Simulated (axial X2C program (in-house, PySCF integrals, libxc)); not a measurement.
# EsO⁻: the levels of the configuration f12 s0

Computed with an axial X2C code built on PySCF integrals: two-component X2C with atomic mean-field Coulomb and Gaunt terms, basis Es dyall-v3z, O dyall-av3z (cores contracted in-house). Orbitals come from Hartree–Fock averaged over the configuration Es f12 s0; CI then distributes these electrons over the f, s shells of Es. The speed of light was multiplied by 2, so these are model numbers.

R = 2.164 Å (near the minimum of the configuration average).

Active spinors (ω > 0):

| shell | ω | ε (eV) | character |
| --- | --- | --- | --- |
| f | 5/2 | -2.02 | 100% Es f |
| f | 3/2 | -1.92 | 100% Es f |
| f | 1/2 | -1.77 | 99% Es f |
| f | 7/2 | -1.51 | 100% Es f |
| f | 5/2 | -1.44 | 100% Es f |
| f | 3/2 | -1.33 | 99% Es f |
| f | 1/2 | -1.16 | 98% Es f |
| s | 1/2 | 4.13 | 55% Es s, 33% Es p, 11% Es d |

Lowest levels of this model:

| Ω | energy (cm⁻¹) | g∥ | configuration |
| --- | --- | --- | --- |
| 0 | 0 | 0.00 | 100% f12 |
| 1 | 41 | 2.39 | 100% f12 |
| 2 | 162 | 4.77 | 100% f12 |
| 3 | 364 | 7.14 | 100% f12 |
| 4 | 654 | 9.47 | 100% f12 |
| 5 | 1055 | 11.76 | 100% f12 |
| 6 | 1634 | 14.00 | 100% f12 |
| 0 | 3147 | 0.00 | 100% f12 |
| 1 | 3195 | 2.15 | 100% f12 |
| 2 | 3341 | 4.29 | 100% f12 |
| 3 | 3594 | 6.36 | 100% f12 |
| 4 | 4009 | 8.34 | 100% f12 |
| 5 | 4660 | 10.24 | 100% f12 |
| 0 | 4707 | 0.00 | 100% f12 |
| 1 | 4758 | 1.64 | 100% f12 |
| 2 | 4909 | 3.41 | 100% f12 |
| 3 | 5099 | 5.60 | 100% f12 |
| 4 | 5220 | 8.53 | 100% f12 |
| 2 | 6660 | 4.26 | 100% f12 |
| 3 | 6714 | 6.16 | 100% f12 |
| 1 | 6732 | 2.14 | 100% f12 |
| 0 | 6784 | 0.00 | 100% f12 |
| 4 | 6952 | 7.66 | 100% f12 |
| 0 | 9410 | 0.00 | 100% f12 |
| 0 | 10514 | 0.00 | 100% f12 |
| 0 | 11335 | 0.00 | 100% f12 |

g∥ is the magnitude of 2⟨Lz + ge Sz⟩ for the +Ω component.

This point took 3.2 s on 1 thread of Arm Neoverse V1, with other jobs on the host.

Dynamic correlation is missing, so gaps between terms are too wide and other configurations may lie lower; the lowest level listed is that of this model, not necessarily the ground state. At most 4 roots were kept for each Ω > 0 (twice that for Ω = 0) within 2.2 eV of the lowest, so higher up levels can be missing between those listed; levels with Ω > 0 are doubly degenerate and listed once, Ω = 0 levels singly. Some active spinors are only partly of the character that their shell is named for, so the shell names and counts are nominal. States that fill the shells left empty in the average are placed too high. For an anion, levels above electron detachment are held by the basis set. Along the bond the averaged SCF switches between close solutions, so this one may not be the lowest.
